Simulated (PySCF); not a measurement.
In(H)2(OH)(MeCN), C2H6InNO, singlet (B3LYP/def2-SVP optimised geometry):

```
11

In    -0.291    -1.167     0.000
H     -1.442    -1.650     1.203
H      1.442    -1.167     0.000
O     -1.107    -1.038    -1.902
H     -1.146    -1.877    -2.378
C     -1.782     1.960    -2.279
C     -1.187     1.650    -0.993
N     -0.707     1.291     0.000
H     -1.830     0.983    -2.793
H     -1.154     2.663    -2.844
H     -2.791     2.380    -2.154
```

Calculation: PySCF 2.14.0 with B3LYP/def2-TZVP, def2 effective core potentials past Kr.

Task: What are the frontier orbital energies and the dipole moment?

Result: HOMO-2 -8.07 eV, HOMO-1 -7.66 eV, HOMO -6.90 eV, LUMO -1.02 eV, LUMO+1 -0.49 eV; dipole moment 3.18 D.

On the same geometry PBE/def2-TZVP, def2 effective core potentials past Kr (PySCF) gives HOMO-2 -6.93 eV, HOMO-1 -6.46 eV, HOMO -5.59 eV, LUMO -1.70 eV, LUMO+1 -1.01 eV; dipole moment 3.22 D.
